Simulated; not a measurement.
Reaction (hydrogenolysis of a C–B bond): `COB(F)[CH2][AlH2]` + H₂ → `[CH3][AlH2]` + `COBF`

Computed with an electronic-structure code on PBE0-D4/def2-TZVP structures; ΔE is electronic, products minus reactants. CCSD(T)/CBS is the MP2 limit (def2-TZVPP, def2-QZVPP) plus CCSD(T) − MP2 in def2-TZVPP, frozen cores. This one scheme is used for every species. DFT in def2-TZVPP. B3LYP here is the variant with VWN-RPA as its local correlation; programs differ in this. Each species was taken in one conformer, which may not be the lowest.

| level | ΔE (kcal/mol) | difference from CCSD(T)/CBS |
| --- | --- | --- |
| PBE-D4 | 1.9 | 0.8 |
| r2SCAN-D4 | 2.2 | 1.1 |
| PBE0-D4 | 1.4 | 0.3 |
| B3LYP-D4 | 0.4 | -0.7 |
| ωB97X-V | 0.5 | -0.6 |
| ωB97M-V | 1.1 | 0.0 |
| PBE | -0.2 | -1.3 |
| r2SCAN | 1.6 | 0.5 |
| PBE0 | -0.5 | -1.6 |
| B3LYP | -2.9 | -4.0 |
| HF/def2-TZVPP | -5.7 | -6.8 |
| SCS-MP2/def2-TZVPP | -0.1 | -1.2 |
| CCSD/def2-TZVPP | -0.4 | -1.5 |
| MP2/def2-QZVPP | 1.9 | 0.8 |
| SCS-MP2/def2-QZVPP | 0.0 | -1.1 |
| HF/CBS(def2) | -5.8 | -6.9 |
| CCSD(T)/CBS | 1.1 | 0 |

Largest T1 diagnostic among the species: 0.013.

In def2-TZVPP, CCSD(T) changes the Hartree–Fock value by +6.5 kcal/mol (the triples alone add +1.2 kcal/mol) and MP2 changes it by +7.5 kcal/mol. The D4 term adds +3.3 kcal/mol with B3LYP and +1.8 kcal/mol with PBE0; it sums over pairs of atoms, weighted by their polarisabilities, and B3LYP, whose exchange is more repulsive, gets the larger term.

CCSD(T)/CBS has its own doubt, a few kJ/mol and more with outer-core shells, so smaller differences from it don't rank the levels.

Wall-clock times of runs on species here (2 to 13 atoms): PBE0-D4/def2-TZVPP single point (4 runs), 0.05 to 4.4 s each on 2 to 4 threads; B97M-V/def2-TZVPP single point (3 runs), 0.15 to 5.5 s each on 2 threads; PBE0-D4/def2-TZVP relaxation (4 runs), 0.15 to 67 s each on 2 to 4 threads; CCSD(T)/def2-QZVPP single point (2 runs), 0.15 s to 6.2 min each on 2 threads. The processor was Arm Neoverse V1 (where recorded). Some hosts were shared, so the times are rough. The program was a development build.
